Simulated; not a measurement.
All-electron atom: Bh- in [Rn] 5f14 6d6 7s2. Calculated with a radial shooting solver on a logarithmic mesh with Libxc functionals: scalar-relativistic Kohn-Sham, LDA (Slater exchange, VWN5 correlation), spin-polarised, spherical densities, point nucleus; open shells are filled with parallel spins first (spin-orbit coupling, left out, can overturn this in heavy ions); hard spherical wall at 2 bohr. Some entries of the table are withheld. Estimate them.

orbital  occ.  eigenvalue (eV)  <r> (bohr)
1s up       1        -170558.7     0.01063
1s down     1        -170558.7     0.01063
2s up       1        -33872.71     0.04466
2s down     1        -33872.38     0.04466
2p up       3        -26092.43     0.04413
2p down     3        -26092.12     0.04413
3s up       1        -8874.429      0.1162
3s down     1        -8874.249      0.1162
3p up       3        -6787.714      0.1248
3p down     3        -6787.530      0.1248
3d up       5        -5422.427      0.1146
3d down     5        -5422.166      0.1146
4s up       1        -2388.747      0.2485
4s down     1        -2388.443      0.2485
4p up       3        -1714.047      0.2761
4p down     3        -1713.752      0.2761
4d up       5        -1194.532      0.2852
4d down     5        -1194.195      0.2851
4f up       7        -693.0727      0.2726
4f down     7        -692.7474      0.2725
5s up       1        -515.0829      0.4965
5s down     1        -514.4098      0.4965
5p up       3        -295.1594      0.5733
5p down     3        -294.5207      0.5732
5d up       5        -112.5868      0.6596
5d down     5        -111.9049      0.6589
6s up       1         -16.5111       1.042
6s down     1         -14.6402       1.038
6p up       3          40.6400       1.175
6p down     3          43.1299       1.172
5f up       7          52.2140      0.8416
5f down     7          53.3653      0.8368
6d up       5         100.4072       1.251
6d down     1         103.1484       1.250
7s up       1         158.8860         (1)
7s down     1         160.9937         (2)
6f up       0         176.3764         (3)
6f down     0         178.8280         (4)
7p up       0         225.0857       1.223
7p down     0         226.9729       1.224
7d up       0         300.8662       1.190
7d down     0         302.7116       1.190

Answer. 
(1) 7s up <r> (bohr): 1.253
(2) 7s down <r> (bohr): 1.256
(3) 6f up <r> (bohr): 1.218
(4) 6f down <r> (bohr): 1.221

Run time: the calculation behind this took 0.39 s (wall time) on one thread (processor not recorded).
